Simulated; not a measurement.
Reactions of `F[SiH2]C#[C][GeH3]`.

Program: an electronic-structure code. Geometries: PBE0-D4/def2-TZVP. ΔE: electronic, gas phase. CCSD(T)/CBS is the MP2 limit (def2-TZVPP, def2-QZVPP) plus CCSD(T) − MP2 in def2-TZVPP, frozen cores. This one scheme is used for every species. DFT in def2-TZVPP. For Ge, Se outer-core shells are correlated without core-valence functions, which leaves a few kJ/mol of doubt a bond. Scalar relativity is left out up to krypton. One conformer a species, not always the lowest.

| reaction | ωB97M-V (kJ/mol) |
| --- | --- |
| `F[SiH2]C#[C][GeH3]` + `O=C[SeH]` → `O=C[Se][GeH3]` + `C#C[SiH2]F` | -50 |
| `F[SiH2]C#[C][GeH3]` + `O[SiH2]F` → `F[SiH2]O[SiH2]F` + `C#[C][GeH3]` | -87 |
| `F[SiH2]C#[C][GeH3]` + `CBO` → `CBO[SiH2]F` + `C#[C][GeH3]` | -64 |
| `F[SiH2]C#[C][GeH3]` + `BO` → `B[O][GeH3]` + `C#C[SiH2]F` | -5 |
| `F[SiH2]C#[C][GeH3]` + `B[SiH2]O` → `B[SiH2]O[SiH2]F` + `C#[C][GeH3]` | -92 |
| `F[SiH2]C#[C][GeH3]` + `C=C(N)O` → `C=C(N)[O][GeH3]` + `C#C[SiH2]F` | -4 |
| `F[SiH2]C#[C][GeH3]` + `[CH3][AlH][SiH3]` → `[CH3][AlH][SiH2]F` + `[SiH3]C#[C][GeH3]` | 18 |
| `F[SiH2]C#[C][GeH3]` + `BC(=C)O` → `BC(=C)[O][GeH3]` + `C#C[SiH2]F` | 0 |
| `F[SiH2]C#[C][GeH3]` → `F[C]1=[CH][GeH]1[SiH3]` | 273 |
| `F[SiH2]C#[C][GeH3]` + H₂O → `O[SiH2]C#[C][GeH3]` + H–F | 42 |

Q: Give the CCSD(T)/CBS values in the same order. (An estimate is asked.)

A: the program gave: -50, -87, -64, -3, -92, -4, 18, 1, 286, 41 kJ/mol.

Largest T1 diagnostic: 0.015, for `O=C[SeH]`.

Wall times of runs on species here (2 to 12 atoms): PBE0-D4/def2-TZVPP single point (24 runs), 0.15 to 15 s each; B97M-V/def2-TZVPP single point (18 runs), 0.45 to 30 s each; PBE0-D4/def2-TZVP relaxation (24 runs), 0.76 to 92 s each; PBE0-D4/def2-TZVP vibrational analysis (18 runs), 0.8 s to 9 min each. They ran on 2 to 4 threads of various AMD EPYC, Arm Neoverse and Intel Xeon processors (where recorded). Some hosts were shared, so the times are rough. The program was a development build.
